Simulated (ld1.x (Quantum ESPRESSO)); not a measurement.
**curium: excitation energies, all-electron against PAW**

- Element: curium (Cm)
- Generator: ld1.x (Quantum ESPRESSO) 7.5
- Type: PAW
- Functional: LDA (PZ)
- Relativity: scalar-relativistic
- Frozen core: [Xe] 4f14 5d10 5f7
- Valence charge: 11
- Reference configuration: 6s2 6p6 6d1 7s0 7p0 (charge +2)
- Partial waves: 6s (bound): rcut 1.75, rcutus 1.90 bohr; 7s (bound, empty): rcut 1.75, rcutus 1.90 bohr; 6p (bound): rcut 2.40, rcutus 2.55 bohr; 7p (bound, empty): rcut 2.40, rcutus 2.55 bohr; 6d (bound): rcut 2.00, rcutus 2.70 bohr; 6d channel at 1.2 Ry: rcut 2.00, rcutus 2.70 bohr
- Local potential: all-electron potential smoothed inside 2.25 bohr (lloc = -1)
- Core correction: Bessel-smoothed model core inside 1.45 bohr
- Augmentation charge: BESSEL, radius 1.55 bohr

Energies are relative to the spin-unpolarised reference configuration 6s2 6p6 6d1 7s0 7p0; without spin polarisation the order of configurations can differ from experiment. The frozen-core shift is the all-electron ΔE with the core orbitals held at their reference shape minus the fully relaxed ΔE.

Its overlap operator is not positive definite in a basis up to 400 Ry (lowest eigenvalue p -0.03), so the file is unfit for use: the generalised eigenproblem breaks down once the basis is large enough, and its test numbers describe a broken file.

```json
{"valence configuration": "6s2 6p6 6d1 7s2 7p0", "charge": "0", "ΔE all-electron (eV)": "-20.532", "error AE − PS (meV)": "-27", "frozen-core shift (meV)": "+40"}
{"valence configuration": "6s2 6p6 6d1 7s1 7p0", "charge": "+1", "ΔE all-electron (eV)": "-13.147", "error AE − PS (meV)": "-8.8", "frozen-core shift (meV)": "+14"}
{"valence configuration": "6s2 6p6 6d0 7s0 7p0", "charge": "+3", "ΔE all-electron (eV)": "18.994", "error AE − PS (meV)": "-102", "frozen-core shift (meV)": "+103"}
{"valence configuration": "6s2 6p6 6d1 7s0 7p1", "charge": "+1", "ΔE all-electron (eV)": "-8.531", "error AE − PS (meV)": "-0.1", "frozen-core shift (meV)": "+1.4"}
{"valence configuration": "6s2 6p5 6d1 7s2 7p0", "charge": "+1", "ΔE all-electron (eV)": "10.258", "error AE − PS (meV)": "-140", "frozen-core shift (meV)": "+143"}
{"valence configuration": "6s2 6p6 6d1 7s1 7p1", "charge": "0", "ΔE all-electron (eV)": "-16.874", "error AE − PS (meV)": "-18", "frozen-core shift (meV)": "+20"}
{"valence configuration": "6s2 6p6 6d2 7s1 7p0", "charge": "0", "ΔE all-electron (eV)": "-17.935", "error AE − PS (meV)": "-68", "frozen-core shift (meV)": "+74"}
```

Levels in the configuration 6s2 6p6 6d1 7s0 7p1:

| level | all-electron (eV) | pseudo (eV) |
| --- | --- | --- |
| 6s | -64.332 | -64.215 |
| 6p | -34.099 | -34.021 |
| 6d | -9.265 | -9.231 |
| 7p | -6.421 | -6.414 |

The ghost test of this file was not conclusive.

The calculation behind this took 5.8 s of wall time on one thread (processor not recorded).
